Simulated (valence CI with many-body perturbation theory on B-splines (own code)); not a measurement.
Energy levels of Rn LXXXI

Calculated by relativistic CI+MBPT: four valence electrons over a frozen Dirac-Fock core [He], radial functions for each j: 11 s, 11 p, 10 d, 8 f, 5 g, 2 h, with the one-electron correlation potential Σ1, the two-electron term Σ2, the three-electron term Σ3, Breit, model QED; selected CI, second order for the rest, scaled by the run's own slope (own B-spline code, finite nucleus).

No measured spectrum was set against this ion. As an estimate, large intervals hold to a few tenths of a per cent, small ones and those within an open d or f shell to about a per cent. Among the levels kept, up to 1100 cm⁻¹ of a level comes from second order outside the variational space, and about a tenth of that is noise between levels of different J, which matters for small intervals.

Levels 1 to 45 of 181, with energies above the lowest level, (2s^2 2p1/2^2) J=0. "Leading %" is the weight of the configuration and term that name the level; weights of strongly mixed levels are sums over their largest components and can fall short. In the jj column 3d3/2^4 stands for four electrons in 3d with j = 3/2. Lifetimes count E1, E2, E3, M1 and M2 decay at the calculated energies, and are blank where another channel may lead or the interval is too uncertain; long ones can be off by a factor of two.

```tsv
No.	Configuration	Term	J	E (eV)	Leading %	Lifetime	Second component	g	Leading jj
1	2s2.2p2	3P	0	0	68		32 % 2s2.2p2 1S		2s^2 2p1/2^2 (100 %)
2	2s2.2p2	3P	1	2870	100	7.18 ps		1.457	2s^2 2p1/2 2p3/2 (100 %)
3	2s2.2p2	1D	2	2888	66	698 ps	34 % 2s2.2p2 3P	1.115	2s^2 2p1/2 2p3/2 (100 %)
4	2s.2p3	3P°	2	3261	49	20.0 ps	24 % 2s.2p3 5S°	1.464	2s 2p1/2^2 2p3/2 (100 %)
5	2s.2p3	1P°	1	3369	32	17.2 fs	30 % 2s.2p3 3D°	1.109	2s 2p1/2^2 2p3/2 (100 %)
6	2s2.2p2	3P	2	5796	65	1.92 ps	34 % 2s2.2p2 1D	1.280	2s^2 2p3/2^2 (99 %)
7	2s2.2p2	1S	0	5875	67	1.79 ps	32 % 2s2.2p2 3P		2s^2 2p3/2^2 (99 %)
8	2s.2p3	5S°	2	6098	51	71.3 fs	46 % 2s.2p3 3D°	1.535	2s 2p1/2 2p3/2^2 (100 %)
9	2s.2p3	3D°	3	6145	100	75.4 fs		1.277	2s 2p1/2 2p3/2^2 (100 %)
10	2s.2p3	3P°	0	6230	100	22.3 fs			2s 2p1/2 2p3/2^2 (100 %)
11	2s.2p3	3S°	1	6257	54	11.2 fs	44 % 2s.2p3 3D°	1.291	2s 2p1/2 2p3/2^2 (100 %)
12	2s.2p3	1D°	2	6264	74	11.5 fs	21 % 2s.2p3 3D°	1.029	2s 2p1/2 2p3/2^2 (100 %)
13	2s.2p3	3P°	1	6270	65	20.7 fs	33 % 2s.2p3 1P°	1.268	2s 2p1/2 2p3/2^2 (100 %)
14	2p4	3P	2	6677	67	11.8 fs	32 % 2p4 1D	1.288	2p1/2^2 2p3/2^2 (99 %)
15	2p4	1S	0	6758	65	11.0 fs	34 % 2p4 3P		2p1/2^2 2p3/2^2 (99 %)
16	2s.2p3	3P°	2	9098	51	23.1 fs	20 % 2s.2p3 5S°	1.430	2s 2p3/2^3 (100 %)
17	2s.2p3	1P°	1	9205	35	9.44 fs	26 % 2s.2p3 3D°	1.134	2s 2p3/2^3 (100 %)
18	2p4	3P	1	9572	100	7.62 fs		1.457	2p1/2 2p3/2^3 (100 %)
19	2p4	1D	2	9590	68	7.77 fs	32 % 2p4 3P	1.108	2p1/2 2p3/2^3 (100 %)
20	2p4	3P	0	12536	66	5.74 fs	34 % 2p4 1S		2p3/2^4 (100 %)
21	2s2.2p.3s	3P°	0	14957	100	1.97 fs			2s^2 2p1/2 3s (100 %)
22	2s2.2p.3s	3P°	1	14960	67	1.66 fs	33 % 2s2.2p.3s 1P°	1.285	2s^2 2p1/2 3s (100 %)
23	2s2.2p.3p	3D	1	15069	74	120 fs	22 % 2s2.2p.3p 1P	0.617	2s^2 2p1/2 3p1/2 (100 %)
24	2s2.2p.3p	3P	0	15133	67	70.4 fs	32 % 2s2.2p.3p 1S		2s^2 2p1/2 3p1/2 (99 %)
25	2s.2p2.3s	5P	1	15320	40	1.97 fs	32 % 2s.2p2.3s 3S	1.974	2s 2p1/2^2 3s (100 %)
26	2s.2p2.3s	3P	0	15369	67	2.09 fs	32 % 2s.2p2.3s 1S		2s 2p1/2^2 3s (99 %)
27	2s.2p2.3p	3P°	1	15443	33	971 as	20 % 2s.2p2.3p 5D°	1.307	2s 2p1/2^2 3p1/2 (100 %)
28	2s.2p2.3p	3P°	0	15445	54	88.6 fs	40 % 2s.2p2.3p 5D°		2s 2p1/2^2 3p1/2 (100 %)
29	2s2.2p.3p	3D	2	15946	51	64.4 fs	32 % 2s2.2p.3p 1D	1.134	2s^2 2p1/2 3p3/2 (100 %)
30	2s2.2p.3p	3P	1	15947	49	83.6 fs	30 % 2s2.2p.3p 3S	1.492	2s^2 2p1/2 3p3/2 (100 %)
31	2s2.2p.3d	3F°	2	16024	75	2.01 fs	20 % 2s2.2p.3d 1D°	0.731	2s^2 2p1/2 3d3/2 (100 %)
32	2s2.2p.3d	3D°	1	16052	50	231 as	33 % 2s2.2p.3d 1P°	0.823	2s^2 2p1/2 3d3/2 (100 %)
33	2s2.2p.3d	3P°	2	16249	45	362 as	34 % 2s2.2p.3d 3D°	1.287	2s^2 2p1/2 3d5/2 (95 %)
34	2s2.2p.3d	3F°	3	16255	45	351 as	33 % 2s2.2p.3d 1F°	1.083	2s^2 2p1/2 3d5/2 (100 %)
35	2s.2p2.3p	3P°	2	16313	36	5.92 fs	17 % 2s.2p2.3p 5P°	1.469	2s 2p1/2^2 3p3/2 (95 %)
36	2s.2p2.3p	3D°	1	16318	29	1.11 fs	22 % 2s.2p2.3p 1P°	1.145	2s 2p1/2^2 3p3/2 (100 %)
37	2s.2p2.3d	3D	1	16389	48	2.16 fs	33 % 2s.2p2.3d 5F	0.477	2s 2p1/2^2 3d3/2 (100 %)
38	2s.2p2.3d	3D	2	16395	30	1.88 fs	15 % 2s.2p2.3d 3F	1.086	2s 2p1/2^2 3d3/2 (100 %)
39	2s.2p2.3d	3D	3	16610	39	351 as	16 % 2s.2p2.3d 5D	1.313	2s 2p1/2^2 3d5/2 (100 %)
40	2s.2p2.3d	3D	2	16630	26	355 as	24 % 2s.2p2.3d 3F	1.039	2s 2p1/2^2 3d5/2 (100 %)
41	2s2.2p.3s	3P°	2	17897	99	2.62 fs		1.456	2s^2 2p3/2 3s (99 %)
42	2s2.2p.3s	1P°	1	17908	66	1.37 fs	33 % 2s2.2p.3s 3P°	1.110	2s^2 2p3/2 3s (99 %)
43	2s2.2p.3p	3P	1	18034	50	58.1 fs	28 % 2s2.2p.3p 3S	1.440	2s^2 2p3/2 3p1/2 (98 %)
44	2s2.2p.3p	3D	2	18035	48	64.3 fs	33 % 2s2.2p.3p 1D	1.128	2s^2 2p3/2 3p1/2 (98 %)
45	2s.2p2.3s	5P	2	18156	83	3.11 fs	9 % 2s.2p2.3s 3P	1.705	2s 2p1/2 2p3/2 3s (99 %)
```

The ionisation energy to 2s2.2p 2P°_1/2 of the next ion comes out as 26315 eV (NIST: 26310 ± 150 eV (theoretical)). All 181 levels together are meant to be complete up to 21711 eV.

Run time: the calculation behind this took 1.8 min on one thread of Arm Neoverse V1. The host was shared, so the time is rough.
